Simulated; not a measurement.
InMe2Ph (C8H11In). Charge 0, multiplicity 1. Geometry PBE-D4/def2-SVP.

| atom | x (Å) | y (Å) | z (Å) |
| --- | --- | --- | --- |
| In1 | -0.242 | 1.610 | 0.195 |
| C2 | 1.209 | 2.742 | 1.378 |
| H3 | 1.949 | 2.073 | 1.857 |
| H4 | 0.692 | 3.330 | 2.161 |
| H5 | 1.748 | 3.453 | 0.719 |
| C6 | -2.000 | 2.516 | -0.741 |
| H7 | -2.527 | 1.794 | -1.394 |
| H8 | -1.703 | 3.398 | -1.342 |
| H9 | -2.702 | 2.861 | 0.045 |
| C10 | 0.080 | -0.531 | -0.064 |
| C11 | -0.796 | -1.310 | -0.854 |
| C12 | -0.592 | -2.689 | -1.025 |
| C13 | 0.499 | -3.318 | -0.402 |
| C14 | 1.381 | -2.564 | 0.388 |
| C15 | 1.172 | -1.185 | 0.552 |
| H16 | -1.660 | -0.836 | -1.352 |
| H17 | -1.286 | -3.278 | -1.645 |
| H18 | 0.661 | -4.399 | -0.532 |
| H19 | 2.237 | -3.054 | 0.878 |
| H20 | 1.877 | -0.611 | 1.177 |

In the def2 sets In takes a core potential; there is no spin–orbit coupling.

(1) Estimate the orbital energies around the gap (eV) with PBE-D4/def2-SVP, revPBE-D4/def2-TZVP, r2SCAN-D4/def2-TZVP, PBE0-D4/def2-SVP, PBE0-D4/def2-TZVP.

Answers

(1) 
| orbital | PBE-D4/def2-SVP | revPBE-D4/def2-TZVP | r2SCAN-D4/def2-TZVP | PBE0-D4/def2-SVP | PBE0-D4/def2-TZVP |
| --- | --- | --- | --- | --- | --- |
| HOMO−9 | -9.28 | -9.34 | -9.75 | -10.83 | -10.89 |
| HOMO−8 | -9.17 | -9.24 | -9.65 | -10.73 | -10.80 |
| HOMO−7 | -9.13 | -9.21 | -9.61 | -10.68 | -10.75 |
| HOMO−6 | -8.76 | -8.76 | -9.17 | -10.19 | -10.23 |
| HOMO−5 | -8.48 | -8.48 | -8.83 | -9.92 | -9.93 |
| HOMO−4 | -7.93 | -7.94 | -8.29 | -9.43 | -9.45 |
| HOMO−3 | -6.12 | -6.11 | -6.36 | -7.17 | -7.21 |
| HOMO−2 | -6.09 | -6.09 | -6.34 | -7.10 | -7.13 |
| HOMO−1 | -5.97 | -5.98 | -6.28 | -7.09 | -7.13 |
| HOMO | -5.81 | -5.80 | -6.09 | -7.04 | -7.06 |
| LUMO | -1.91 | -1.88 | -1.81 | -1.19 | -1.25 |
| LUMO+1 | -0.96 | -1.04 | -0.94 | -0.03 | -0.20 |
| LUMO+2 | -0.50 | -0.69 | -0.42 | 0.37 | 0.01 |
| LUMO+3 | -0.47 | -0.58 | -0.39 | 0.42 | 0.22 |
| LUMO+4 | 0.93 | 0.22 | 0.81 | 1.70 | 0.81 |
| LUMO+5 | 1.05 | 0.48 | 1.05 | 1.83 | 1.08 |

Wall time of the runs with 20 atoms in the input: PBE-D4/def2-SVP single point, 2.9 s; PBE0-D4/def2-SVP single point, 4.4 s; revPBE-D4/def2-TZVP single point, 6 s; PBE0-D4/def2-TZVP single point, 11 s; r2SCAN-D4/def2-TZVP single point, 12 s. They ran on 4 threads of Arm Neoverse V2. Launch command: `dft run in.yaml --threads 4 --pin off --events-out ev --progress --plain --max-ram 6963MiB`. The times give a sense of scale, and aren't a controlled comparison. The hosts were shared, and the program was a development build.
